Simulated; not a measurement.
The copper ion Cu4+, configuration [Ar] 3d7.

All-electron calculation, non-relativistic Kohn-Sham, SOGGA, spin-unpolarised, spherical densities, point nucleus. Program: a radial shooting solver on a logarithmic mesh with Libxc functionals.

Energy parts (eV):
part                       energy
total                  -44464.548
kinetic                 44435.314
electron-nucleus      -104743.599
Hartree                 17564.332
exchange-correlation    -1720.595

Orbitals (lengths in bohr, moments of r in powers of bohr):
orbital,occ.,eigenvalue (eV),<r^2>
1s,2,-8809.484,0.003756
2s,2,-1111.353,0.06723
2p,6,-983.4170,0.05297
3s,2,-179.6724,0.5786
3p,6,-139.4469,0.6248
3d,7,-71.1884,0.8010

The highest occupied level is 3d at -71.188 eV. Virial ratio -V/T = 2.00066. Summed over all electrons, <r^2> = 10.97 bohr^2, which gives a Langevin (diamagnetic) susceptibility term of -8.69 x 10^-6 cm^3/mol.

Run time: the calculation behind this took 0.07 s of wall time on one thread of Arm Neoverse V2. The host was shared with other jobs, which can slow a run.
